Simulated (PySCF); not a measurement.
Cartesian coordinates in Å; atom numbers follow the order of the lines, from 1:
```xyz
14

Zr    0.0760   -0.0002   -1.3496
C    -1.2475   -0.0905    0.7524
C    -0.5020    1.1136    0.8083
C     0.8692    0.7739    0.8841
C     0.9720   -0.6411    0.8912
C    -0.3353   -1.1746    0.8138
H    -2.3309   -0.1712    0.6617
H    -0.9110    2.1218    0.7670
H     1.7043    1.4740    0.9124
H     1.8985   -1.2130    0.9278
H    -0.5971   -2.2312    0.7808
Cl    2.2998   -0.0031   -2.1206
Cl   -0.9589    1.8654   -2.3443
Cl   -0.9566   -1.8674   -2.3417
```

Geometry: PBE0-D3(BJ)/def2-SVP; GIAO absolute shieldings from PySCF 2.14.0 with density-fitted response routines, gas phase, scalar relativity only through the core potential, averaged over equivalent atoms.

At PBE0/pcSseg-1 (def2-TZVP on Zr) (222 basis functions, 49 s wall time on 1 thread of an Arm Neoverse V2, shared host):
```csv
atoms,σ (ppm)
C2/C3/C4/C5/C6,62.9
H7/H8/H9/H10/H11,24.58
Cl12/Cl13/Cl14,476.7
```

Question: Estimate the result of repeating the calculation with B3LYP/pcSseg-1 (def2-TZVP on Zr).

Answer: 
```csv
atoms,σ at B3LYP/pcSseg-1 (def2-TZVP on Zr),change
C2/C3/C4/C5/C6,57.0,-5.9
H7/H8/H9/H10/H11,24.82,+0.24
Cl12/Cl13/Cl14,448.1,-28.6
```

The largest change is at Cl12/Cl13/Cl14 (chlorine bonded to Zr). Cost: 222 basis functions, 37 s wall time on 1 thread of an Arm Neoverse V2, shared host.

Zr is described by an effective core potential, so it has no shielding of its own here; spin–orbit effects on the atoms bonded to it, which can be large, are absent, and the values of these neighbours are rough.
